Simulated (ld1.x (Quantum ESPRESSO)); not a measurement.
**Logarithmic derivatives: titanium (Ti), ultrasoft**

| Item | Value |
| --- | --- |
| Element | titanium (Ti) |
| Generator | ld1.x (Quantum ESPRESSO) 7.5 |
| Type | ultrasoft |
| Functional | PBE |
| Relativity | non-relativistic |
| Frozen core | [Ar] |
| Valence charge | 4 |
| Reference configuration | 3d2 4s1.5 4p0 (charge +0.5) |
| Partial waves | 4s (bound): rcut 2.80, rcutus 3.45 bohr; 4s channel at 4.4 Ry: rcut 2.80, rcutus 3.45 bohr; 4p (bound, empty): rcut 2.80, rcutus 3.80 bohr; 4p channel at 2.8 Ry: rcut 2.80, rcutus 3.80 bohr; 3d (bound): rcut 1.75, rcutus 1.95 bohr; 3d channel at 0.4 Ry: rcut 1.75, rcutus 1.95 bohr |
| Local potential | all-electron potential smoothed inside 2.10 bohr (lloc = -1) |
| Core correction | Bessel-smoothed model core inside 1.95 bohr |
| Augmentation charge | PSQ, radius 1.75 bohr |

The phase is arctan(r·u′/u) with u = r·R(r), unwrapped; energies in Ry, scanned from -3 to 5 Ry. A pole is an energy at which the radial function vanishes at the test radius. The pseudo phase is shifted by a multiple of π to meet the all-electron one at the reference energy, and phase errors are pseudo minus all-electron; the curves can meet again beyond the range given. Levels narrower than the energy grid can be missing from the lists of poles.

Question: For each channel, where are the poles, and over which energies does the pseudopotential scatter like the atom?

Answer:

```
channel  radius (bohr)  reference energy (Ry)  poles, all-electron      poles, pseudo  unbroken range about the reference energy with phases within 0.05 rad  phase error 1 Ry above the reference energy (rad)
      s           4.12                  -0.53          -0.14, 2.84        -0.14, 2.78                                                              below 0.9                                             -0.007
      p           4.12                  -0.29           0.35, 3.39         0.34, 3.36                                                              below 1.4                                             -0.008
      d           4.12                  -0.57    -0.54, 1.28, 4.31  -0.54, 1.28, 4.35                                                        the whole range                                             +0.000
```

The ghost test of this file was not conclusive. Its overlap operator is not positive definite in a basis up to 400 Ry (lowest eigenvalue s -0.0042), so the file is unfit for use: the generalised eigenproblem breaks down once the basis is large enough, and its test numbers describe a broken file.

Phases in the d channel:

```csv
E (Ry),all-electron,pseudo
-3.00,1.426,1.426
-2.76,1.419,1.419
-2.52,1.411,1.411
-2.28,1.403,1.403
-2.04,1.392,1.392
-1.80,1.379,1.379
-1.56,1.362,1.362
-1.32,1.339,1.339
-1.08,1.306,1.306
-0.84,1.241,1.241
-0.60,-0.066,-0.066
-0.36,-1.863,-1.863
-0.12,-2.038,-2.038
0.12,-2.422,-2.422
0.36,-3.578,-3.578
0.60,-4.320,-4.320
0.84,-4.548,-4.548
1.08,-4.654,-4.654
1.32,-4.724,-4.723
1.56,-4.781,-4.781
1.80,-4.842,-4.841
2.04,-4.925,-4.923
2.28,-5.082,-5.078
2.52,-5.594,-5.569
2.76,-7.026,-6.992
3.00,-7.518,-7.507
3.24,-7.667,-7.661
3.48,-7.739,-7.735
3.72,-7.784,-7.780
3.96,-7.817,-7.813
4.20,-7.843,-7.839
4.44,-7.866,-7.862
4.68,-7.889,-7.884
4.92,-7.913,-7.906
```

The run behind this took 1.2 s of wall time on one thread (processor not recorded).
